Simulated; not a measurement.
Species: H5BNSi, SMILES `B[N+][SiH3]` (charge 1, multiplicity 3).

Q: Give a relaxed geometry from B3LYP-D3(BJ)/def2-TZVP.

A: This is not unique; one that fits is the end point of this relaxation (other conformers can exist; outside a Z-matrix the atoms follow the SMILES, hydrogens last).
Bonds (Å): B1–N2 1.431, B1–H4 1.195, B1–H5 1.195, N2–Si3 1.767, Si3–H6 1.498, Si3–H7 1.475, Si3–H8 1.475. Bond angles (°): N2–B1–H4 118.5, N2–B1–H5 118.4, H4–B1–H5 123.1, B1–N2–Si3 176.4, N2–Si3–H6 97.1, N2–Si3–H7 105.7, N2–Si3–H8 105.7, H6–Si3–H7 113.6, H6–Si3–H8 113.5, H7–Si3–H8 118.2.
